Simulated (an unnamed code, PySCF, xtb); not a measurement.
Reaction R1 → P1, each structure at its B3LYP-D3(BJ)/def2-TZVP stationary point, reached from a drawn start; harmonic modes at that level show minima.
R1, C3H8O2 (SMILES COCOC) (charge 0, multiplicity 1, Z-matrix in Å and degrees):
```
C
O 1 1.3925
O 1 1.3925 2 106.31
H 1 1.1071 2 110.56 3 -120.03
H 1 1.1071 4 108.31 2 121.28
C 3 1.4115 1 112.44 4 -59.97
H 6 1.0879 3 107.02 1 180.00
H 6 1.0976 7 109.03 3 120.80
H 6 1.0976 7 109.03 8 118.39
C 2 1.4115 1 112.44 4 59.97
H 10 1.0879 2 107.02 1 -179.99
H 10 1.0976 11 109.03 2 120.80
H 10 1.0976 11 109.03 12 118.39
```
P1, C3H8O2 (SMILES COCOC) (charge 0, multiplicity 1):
| atom | x (Å) | y (Å) | z (Å) |
|---|---|---|---|
| C | 1.5007 | 0.7548 | 1.2756 |
| O | 0.1803 | 0.3141 | 1.5617 |
| C | -0.6233 | 0.1889 | 0.4458 |
| O | -0.1625 | -0.8710 | -0.3659 |
| C | -0.8977 | -0.9946 | -1.5638 |
| H | 2.0519 | 0.0094 | 0.6995 |
| H | 1.4822 | 1.6989 | 0.7174 |
| H | 1.9920 | 0.9139 | 2.2333 |
| H | -1.6370 | -0.0199 | 0.8076 |
| H | -0.6276 | 1.1209 | -0.1490 |
| H | -0.4676 | -1.8235 | -2.1227 |
| H | -0.8351 | -0.0826 | -2.1717 |
| H | -1.9562 | -1.2094 | -1.3678 |

```csv
level,reaction energy (kcal/mol),"minus MP2/CBS(cc-pVTZ, cc-pVQZ) + ΔCCSD(T)/cc-pVTZ"
GFN1-xTB,-5.08,-2.01
GFN2-xTB,-4.09,-1.03
HF/cc-pVDZ,-3.19,-0.12
HF/cc-pVTZ,-2.62,0.45
SVWN5/def2-TZVPP,-3.18,-0.11
PBE/def2-TZVPP,-2.92,0.15
PBE-D3(BJ)/def2-TZVPP,-3.05,0.02
BLYP/def2-TZVPP,-2.97,0.10
BLYP-D4/def2-TZVPP,-3.30,-0.23
revPBE/def2-TZVPP,-2.75,0.32
revPBE-D3(BJ)/def2-TZVPP,-2.99,0.08
revPBE-D4/def2-TZVPP,-3.13,-0.06
r2SCAN-D3(BJ)/def2-TZVPP,-3.03,0.04
r2SCAN-D4/def2-TZVPP,-3.02,0.05
B97M-V/def2-TZVPP,-2.76,0.31
B3LYP/def2-TZVPP,-2.87,0.20
B3LYP-D3(BJ)/def2-TZVPP,-3.08,-0.01
PBE0/def2-TZVPP,-2.75,0.32
PBE0-D3(BJ)/def2-TZVPP,-2.88,0.19
PBE0-D4/def2-TZVPP,-2.89,0.18
BHLYP/def2-TZVPP,-2.78,0.29
BHLYP-D4/def2-TZVPP,-2.97,0.10
M06-2X/def2-TZVPP,-3.14,-0.07
CAM-B3LYP/def2-TZVPP,-2.99,0.08
CAM-B3LYP-D3(BJ)/def2-TZVPP,-3.12,-0.05
CAM-B3LYP-D4/def2-TZVPP,-3.14,-0.07
wB97X-V/def2-TZVPP,-3.09,-0.02
wB97M-V/def2-TZVPP,-3.09,-0.03
B2PLYP-D3(BJ)/def2-TZVPP,-3.14,-0.07
B2PLYP-D4/def2-TZVPP,-3.15,-0.08
MP2/cc-pVDZ,-3.65,-0.58
MP2/cc-pVTZ,-3.30,-0.23
MP2/cc-pVQZ,-3.09,-0.03
"MP2/CBS(cc-pVTZ, cc-pVQZ)",-3.07,0.00
SCS-MP2/cc-pVTZ,-3.19,-0.12
SCS-MP2/cc-pVQZ,-2.99,0.08
CCSD/cc-pVTZ,-3.16,-0.09
CCSD(T)/cc-pVDZ,-3.64,-0.57
CCSD(T)/cc-pVTZ,-3.30,-0.23
"MP2/CBS(cc-pVTZ, cc-pVQZ) + ΔCCSD(T)/cc-pVTZ",-3.07,0.00
```

 The comparison column counts from a level with limits of its own.

P less R. No zero-point or thermal terms. One arrangement of each flexible species, with no search for the lowest.

Frozen-core correlation throughout. CBS: X⁻³ extrapolation of the correlation energy, Hartree–Fock from the larger set.

The values were computed with the unnamed code (Gaussian basis) for Hartree–Fock, density functionals and correlated methods; PySCF for M06-2X and the D3/D4 terms; xtb for the GFN methods. Each number belongs to the level named beside it.

The unnamed code is a program for electronic structure.
